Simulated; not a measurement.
The numbers below are computed, except where a source is named.
N4+, configuration [He] 2s1. Level of theory: scalar-relativistic Kohn-Sham, PW91, spin-polarised, spherical densities, finite nucleus; open shells are filled with parallel spins first; Fermi nuclear charge, rms radius 2.5582 fm (a radial shooting solver on a logarithmic mesh with Libxc functionals).

Local quantities along the radius. ELF = 1/(1 + alpha^2) is the electron localisation function; alpha = (tau - tau_W)/tau_unif compares the Pauli kinetic energy density with that of the uniform gas (summed over spins); r v_xc is r times the local exchange-correlation potential of spin up (hartree bohr). tau is taken from the large components.

r (bohr)	ELF	alpha	r v_xc
0.01181	1.000	3.174e-06	-0.1016
0.01431	1.000	4.792e-06	-0.1149
0.01747	1.000	7.447e-06	-0.1314
0.02117	1.000	0.00001152	-0.1500
0.02586	1.000	0.00001842	-0.1726
0.03158	1.000	0.00003001	-0.1988
0.03827	1.000	0.00004896	-0.2276
0.04674	1.000	0.00008365	-0.2613
0.05664	1.000	0.0001441	-0.2970
0.06917	1.000	0.0002637	-0.3370
0.08449	1.000	0.0005055	-0.3785
0.1024	1.000	0.0009956	-0.4180
0.125	1.000	0.002158	-0.4558
0.1515	1.000	0.004909	-0.4854
0.1851	1.000	0.01278	-0.5046
0.226	0.999	0.03769	-0.5071
0.2739	0.985	0.1219	-0.4913
0.3345	0.818	0.4723	-0.4617
0.4053	0.252	1.725	-0.4435
0.495	0.062	3.897	-0.3914
0.6046	0.154	2.345	-0.3797
0.7326	0.756	0.5681	-0.5619
0.8948	0.989	0.1041	-0.6166
1.084	1.000	0.02021	-0.5966
1.324	1.000	0.003596	-0.5203
1.617	1.000	0.0005924	-0.4163
1.96	1.000	0.00009067	-0.3949
2.394	1.000	0.00001015	-0.5329
2.9	1.000	1.005e-06	-0.1147
3.543	1.000	6.611e-08	-0.006091

On this mesh the ELF has minima near r = 0.50 bohr, which separate the shells.

The run behind this took 0.09 s on one thread of Arm Neoverse V2. The host was shared with other jobs, which can slow a run.
